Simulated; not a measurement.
Computed with an electronic-structure code on PBE0-D4/def2-TZVP structures; ΔE is electronic, products minus reactants. CCSD(T)/CBS is the MP2 limit (def2-TZVPP, def2-QZVPP) plus CCSD(T) − MP2 in def2-TZVPP, frozen cores. DFT in def2-TZVPP. HSE06 is defined as in plane-wave codes. For Se outer-core shells are correlated without core-valence functions, which leaves a few kJ/mol of doubt a bond. Scalar relativity is left out up to krypton. One conformer a species, not always the lowest.

Reaction (ligand exchange at the Si–Se bond): `C[Se][SiH2]Cl` + `CCN` → `CCN[SiH2]Cl` + `C[SeH]`

**Question.** Is it downhill or uphill in electronic energy at CCSD(T)/CBS, and by how much? (An estimate is asked.)

**Answer.** The program gave: Nearly level: ΔE = -0.7 kJ/mol.

**Question.** What do these levels give: revPBE-D4, HSE06-D4, ωB97X-V, ωB97M-V, PBE0, r2SCAN0, HSE06, LC-ωPBE, MP2/def2-SVP, HF/def2-TZVPP, MP2/def2-QZVPP, SCS-MP2/def2-QZVPP? (An estimate is asked.)

**Answer.** The program gave: revPBE-D4 5.2, HSE06-D4 3.8, ωB97X-V -4.9, ωB97M-V -4.9, PBE0 3.8, r2SCAN0 -0.1, HSE06 4.1, LC-ωPBE -3.8, MP2/def2-SVP -7.6, HF/def2-TZVPP -11.5, MP2/def2-QZVPP -0.3, SCS-MP2/def2-QZVPP -4.2 kJ/mol.

Largest T1 diagnostic among the species: 0.010.

Leaving LDA and LC-ωPBE aside and taking each functional with its dispersion term where it has one, the values, not all of them listed here, spread over 16.9 kJ/mol, from CAM-B3LYP-D4 to PBE-D4. LDA lies −8.8 kJ/mol from PBE without D4. In def2-TZVPP, CCSD(T) changes the Hartree–Fock value by +6.1 kJ/mol (the triples alone add +1.7 kJ/mol) and MP2 changes it by +8.9 kJ/mol. At CCSD(T), def2-SVP lies −8.8 kJ/mol from the extrapolated value and def2-TZVPP −4.7 kJ/mol.

Wall times of runs on species here (6 to 13 atoms): revPBE-D4/def2-TZVPP single point (4 runs), 0.9 to 2.3 s each; CCSD(T)/def2-SVP single point (4 runs), 1.2 to 4.4 s each; wB97M-V/def2-TZVPP single point (4 runs), 4.1 to 11 s each; PBE0-D4/def2-TZVP vibrational analysis (4 runs), 43 s to 3 min each. They ran on 2 to 4 threads of Intel Xeon at 2.8 GHz (where recorded). Some hosts were shared, and the program was a development build.
